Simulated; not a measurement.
Values are calculated unless marked as measured or tabulated.
Mn I, configuration [Ar] 3d5 4s2. Code: a radial shooting solver on a logarithmic mesh with Libxc functionals. Model: scalar-relativistic Kohn-Sham, PBE, spin-unpolarised, spherical densities, finite nucleus; Fermi nuclear charge, rms radius 3.7057 fm.

Unscreened Slater integrals over Kohn-Sham orbitals (eV).

\begin{tabular}{lr}
integral & value \\ \hline
F0(4s,4s) & 7.9624 \\
F0(4s,3d) & 10.095 \\
G2(4s,3d) & 1.3579 \\
F0(4s,3p) & 10.397 \\
G1(4s,3p) & 0.54400 \\
F0(4s,3s) & 10.440 \\
G0(4s,3s) & 0.38359 \\
F0(3d,3d) & 21.030 \\
F2(3d,3d) & 9.4329 \\
F4(3d,3d) & 5.8158 \\
F0(3d,3p) & 23.679 \\
F2(3d,3p) & 10.941 \\
G1(3d,3p) & 13.571 \\
G3(3d,3p) & 8.1544 \\
F0(3d,3s) & 24.257 \\
G2(3d,3s) & 10.228 \\
F0(3p,3p) & 27.223 \\
F2(3p,3p) & 13.609 \\
F0(3p,3s) & 27.974 \\
G1(3p,3s) & 18.540 \\
F0(3s,3s) & 28.799 \\
\end{tabular}

Derived for the open shells (J is the average intra-shell exchange parameter used in DFT+U). 3d: Racah B = F2/49 - 5 F4/441 = 0.1266 eV, C = 35 F4/441 = 0.4616 eV, C/B = 3.65, F4/F2 = 0.617, J = (F2 + F4)/14 = 1.089 eV.

The run behind this needed 0.12 s of wall time on one thread (processor not recorded).
